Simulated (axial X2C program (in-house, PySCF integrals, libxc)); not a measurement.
MgAt⁺: from the spin-free to the two-component result

Calculated with an in-house relativistic program for diatomic molecules. Spin-free means the one-electron spin-free X2C Hamiltonian; two-component (2c) means X2C with spin–orbit coupling and atomic mean-field two-electron Coulomb and Gaunt terms, so the difference of the two also holds small scalar two-electron terms. Basis: At dyall-cv3z [12s14p10d5f1g], Mg dyall-cv3z [9s8p6d3f] (cores contracted in-house); Gaussian nuclei, density fitting, unrestricted open shells. Masses: At 209.987 u, Mg 23.985 u.

Spin-free state: M_S = 0, Λ = 0 (closed shell); fragments At + Mg+.

```tsv
level	Re (Å)	ωe (cm⁻¹)	De (eV)	μ (D)
PBE0	2.539	348.2	2.232	11.88
HF	2.547	356.8	1.107	13.05
MP2	2.550	356.6	2.151	n/a
CCSD	2.555	349.4	2.099	n/a
CCSD(T)	2.557	348.5	2.194	n/a
B97-3	2.544	344.3	2.231	11.73
```

Correlated methods: 8 electrons correlated (number of frozen shells: At 5 s, 4 p, 3 d, 1 f; Mg 2 s, 1 p), 278 virtual spin orbitals or spinors in MP2, 88 natural virtuals in coupled cluster.

Dipoles are positive if Mg is the positive end and refer to the centre of mass.

Two-component determinant lowest at the distance of the search:

Ω = 0 (closed shell); fragments At + Mg+.

| level | Re (Å) | ωe (cm⁻¹) | De (eV) | μ (D) |
| --- | --- | --- | --- | --- |
| PBE0 | 2.605 | 297.7 | 1.716 | 10.90 |
| HF | 2.602 | 309.6 | 0.526 | 12.11 |
| MP2 | 2.599 | 316.9 | 1.574 | n/a |
| CCSD | 2.614 | 299.6 | 1.545 | n/a |
| CCSD(T) | 2.615 | 299.4 | 1.634 | n/a |
| B97-3 | 2.620 | 287.8 | 1.728 | 10.55 |

Task: From the two tables, how do the constants change at the CCSD(T) level (2c against spin-free)?

Result: At the CCSD(T) level Re goes up by 0.058 Å and ωe decreases by 49.1 cm⁻¹; De changes by -0.560 eV.

Occupations by symmetry block were frozen at the best pattern of an incomplete PBE0 search. The closed shell is kept restricted, so the energy runs too high when the bond is stretched far. Dissociation energies refer to the lowest single-determinant-based atoms at the same level and basis. Coupled cluster ran in a truncated set of natural virtual spinors; the MP2 energy of the rest was added. (T) has no such correction and the atoms are truncated less, which lowers De at CCSD(T) by a hundredth of an eV or more. The functionals have no current-density term, which raises determinants with orbital currents, atoms included. With the outer-core shells frozen, correlated bond lengths of heavy atoms tend to come out a few hundredths of an ångström too long.

Cost: 10 timed runs behind this (inputs of 2 atoms) took 3.8 to 20 s of wall time each (median 9 s), on one thread of Arm Neoverse V2. The hosts were shared, so the times are rough.
